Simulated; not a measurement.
Reactions of C2H2FNSe (`N=C=C(F)[SeH]`).

Calculated with an electronic-structure code (gas phase, PBE0-D4/def2-TZVP geometries, no zero-point term in ΔE). CCSD(T)/CBS adds triple-zeta CCSD(T) − MP2 to the extrapolated MP2 energy (def2 sets, frozen cores). This one scheme is used for every species. DFT in def2-TZVPP. For Se outer-core shells are correlated without core-valence functions, which leaves a few kJ/mol of doubt a bond. Scalar relativity is left out up to krypton. Each species was taken in one conformer, which may not be the lowest.

| reaction | ωB97M-V (kJ/mol) | HF/CBS(def2) (kJ/mol) |
| --- | --- | --- |
| `N=C=C(F)[SeH]` + `[AlH2][NH][SiH3]` → `[SiH3][NH][AlH][SeH]` + `N=C=CF` | -160 | -173 |
| `N=C=C(F)[SeH]` + SiH₄ → `N=C=C([SiH3])[SeH]` + H–F | -136 | -135 |
| `N=C=C(F)[SeH]` + `O[SiH2][SiH3]` → `O[SiH2][SiH2][SeH]` + `N=C=CF` | -104 | -108 |
| `N=C=C(F)[SeH]` + CH₄ → `CC([SeH])=C=N` + H–F | -71 | -73 |
| `N=C=C(F)[SeH]` + `OPO` → `OP(O)[SeH]` + `N=C=CF` | -65 | -64 |
| `N=C=C(F)[SeH]` + `CC1=NCO1` → `[SeH]C1=NCO1` + `CC(F)=C=N` | 14 | 14 |
| `N=C=C(F)[SeH]` → `FC1([SeH])C=N1` | 26 | 31 |
| `N=C=C(F)[SeH]` + `CC([SiH3])=C=N` → `N=C=C([SiH3])[SeH]` + `CC(F)=C=N` | -20 | -28 |
| `N=C=C(F)[SeH]` + `C[SiH2]F` → `C[SiH](F)[SeH]` + `N=C=CF` | -107 | -112 |
| `N=C=C(F)[SeH]` + `[BH2][AlH][OH]` → `[OH][AlH][BH][SeH]` + `N=C=CF` | -148 | -136 |

(1) Give the CCSD(T)/CBS values in the same order. (An estimate is asked.)

Largest T1 diagnostic: 0.014, for `[OH][AlH][BH][SeH]`.

Results:

(1) The calculation gave: -166, -152, -108, -86, -67, 11, 24, -22, -110, -154 kJ/mol.

Wall-clock times of runs on species here (2 to 12 atoms): PBE0-D4/def2-TZVPP single point (22 runs), 0.15 to 4.1 s each; wB97M-V/def2-TZVPP single point (22 runs), 0.55 to 16 s each; PBE0-D4/def2-TZVP relaxation (22 runs), 0.76 to 93 s each; PBE0-D4/def2-TZVP vibrational analysis (17 runs), 1.2 s to 3.4 min each. They ran on 2 to 4 threads of various AMD EPYC, Arm Neoverse and Intel Xeon processors (where recorded). Some hosts were shared, so the times are rough. The program was a development build.
